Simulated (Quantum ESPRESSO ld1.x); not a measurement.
ld1.x (Quantum ESPRESSO 7.5) input

```
 &input
    atom='Es',
    iswitch=1,
    rel=1,
    dft='PBE',
    config='[Rn] 5f8.5 7s1',
    verbosity='high',
    prefix='ld1',
    max_out_wfc=37,
    file_charge='ld1.rho',
 /
```

Command: `OMP_NUM_THREADS=1 ld1.x < ld1.in > ld1.out`

Standard output:

```
     Program LD1 v.7.5 starts

     --------------------------- All-electron run ----------------------------

     scalar relativistic calculation

     atomic number is 99.00
     dft =PBE   lsd =0 sic =0 latt =0  beta=0.20 tr2=1.0E-14
     Exchange-correlation= PBE
                           (   1   4   3   4   0   0   0)
     mesh =2151 r(mesh) =  99.97100 a.u. xmin = -8.00 dx = 0.00800
     1 Ry =  13.60569312 eV, c = 137.03599908

     n l     nl                  e(Ry)          e(Ha)          e(eV)
     1 0     1S 1( 2.00)  -10247.420453927   -5123.710226963-139423.2579984
     2 0     2S 1( 2.00)   -1974.705859266    -987.352929633 -26867.2419293
     2 1     2P 1( 6.00)   -1591.152914309    -795.576457154 -21648.7382638
     3 0     3S 1( 2.00)    -512.586384110    -256.293192055  -6974.0930412
     3 1     3P 1( 6.00)    -408.044007277    -204.022003638  -5551.7215437
     4 0     4S 1( 2.00)    -138.574303032     -69.287151516  -1885.3994418
     4 1     4P 1( 6.00)    -104.579621525     -52.289810763  -1422.8782374
     3 2     3D 1(10.00)    -328.298781020    -164.149390510  -4466.7324672
     5 0     5S 1( 2.00)     -34.379341947     -17.189670974   -467.7547763
     5 1     5P 1( 6.00)     -23.510806918     -11.755403459   -319.8808240
     4 2     4D 1(10.00)     -74.204449785     -37.102224892  -1009.6029721
     6 0     6S 1( 2.00)      -7.420423179      -3.710211589   -100.9600006
     5 2     5D 1(10.00)     -13.128019687      -6.564009843   -178.6158072
     4 3     4F 1(14.00)     -43.295530908     -21.647765454   -589.0657071
     6 1     6P 1( 6.00)      -4.719064151      -2.359532076    -64.2061387
     5 3     5F 1( 8.50)      -3.592544338      -1.796272169    -48.8790558
     7 0     7S 1( 1.00)      -2.284270348      -1.142135174    -31.0790814

     final scf error:  6.4E-15 reached in  39 iterations

     Etot =  -67656.192958 Ry,  -33828.096479 Ha, -920509.399257 eV

     Ekin =   82661.374197 Ry,   41330.687099 Ha, 1124665.290456 eV
     Encl = -173812.107504 Ry,  -86906.053752 Ha,-2364834.195754 eV
     Eh   =   24571.889070 Ry,   12285.944535 Ha,  334317.582137 eV
     Exc  =   -1077.348722 Ry,    -538.674361 Ha,  -14658.076097 eV

     normalization and overlap integrals

     s(1S/1S) =  1.000000  <r> =   0.0122  <r2> =    0.0002  r(max) =   0.0070
     s(1S/2S) = -0.065552
     s(1S/3S) = -0.028447
     s(1S/4S) = -0.014593
     s(1S/5S) = -0.007573
     s(1S/6S) = -0.003494
     s(1S/7S) = -0.001507
     s(2S/2S) =  1.000000  <r> =   0.0510  <r2> =    0.0031  r(max) =   0.0430
     s(2S/3S) = -0.019045
     s(2S/4S) = -0.009277
     s(2S/5S) = -0.004753
     s(2S/6S) = -0.002186
     s(2S/7S) = -0.000942
     s(2P/2P) =  1.000000  <r> =   0.0487  <r2> =    0.0029  r(max) =   0.0375
     s(2P/3P) = -0.013953
     s(2P/4P) = -0.006506
     s(2P/5P) = -0.003205
     s(2P/6P) = -0.001329
     s(3S/3S) =  1.000000  <r> =   0.1320  <r2> =    0.0200  r(max) =   0.1216
     s(3S/4S) = -0.006952
     s(3S/5S) = -0.003413
     s(3S/6S) = -0.001554
     s(3S/7S) = -0.000669
     s(3P/3P) =  1.000000  <r> =   0.1382  <r2> =    0.0222  r(max) =   0.1265
     s(3P/4P) = -0.005599
     s(3P/5P) = -0.002642
     s(3P/6P) = -0.001086
     s(4S/4S) =  1.000000  <r> =   0.2837  <r2> =    0.0908  r(max) =   0.2706
     s(4S/5S) = -0.002541
     s(4S/6S) = -0.001123
     s(4S/7S) = -0.000481
     s(4P/4P) =  1.000000  <r> =   0.3093  <r2> =    0.1086  r(max) =   0.2931
     s(4P/5P) = -0.002021
     s(4P/6P) = -0.000808
     s(3D/3D) =  1.000000  <r> =   0.1262  <r2> =    0.0186  r(max) =   0.1044
     s(3D/4D) = -0.004111
     s(3D/5D) = -0.001741
     s(5S/5S) =  1.000000  <r> =   0.5767  <r2> =    0.3716  r(max) =   0.5515
     s(5S/6S) = -0.000774
     s(5S/7S) = -0.000326
     s(5P/5P) =  1.000000  <r> =   0.6535  <r2> =    0.4791  r(max) =   0.6169
     s(5P/6P) = -0.000548
     s(4D/4D) =  1.000000  <r> =   0.3197  <r2> =    0.1174  r(max) =   0.2955
     s(4D/5D) = -0.001498
     s(6S/6S) =  1.000000  <r> =   1.2378  <r2> =    1.7072  r(max) =   1.1421
     s(6S/7S) = -0.000187
     s(5D/5D) =  1.000000  <r> =   0.7530  <r2> =    0.6430  r(max) =   0.6900
     s(4F/4F) =  1.000000  <r> =   0.3100  <r2> =    0.1116  r(max) =   0.2538
     s(4F/5F) = -0.000834
     s(6P/6P) =  1.000000  <r> =   1.5168  <r2> =    2.5730  r(max) =   1.3728
     s(5F/5F) =  1.000000  <r> =   1.0376  <r2> =    1.2789  r(max) =   0.8293
     s(7S/7S) =  1.000000  <r> =   2.7734  <r2> =    8.5212  r(max) =   2.5828

     ------------------------ End of All-electron run ------------------------
```

Run on one thread of a shared host, so times are rough (Intel(R) Xeon(R) Processor @ 2.60GHz): 0.66 s of CPU time, 1.9 s wall, 39 iterations on 2151 mesh points.
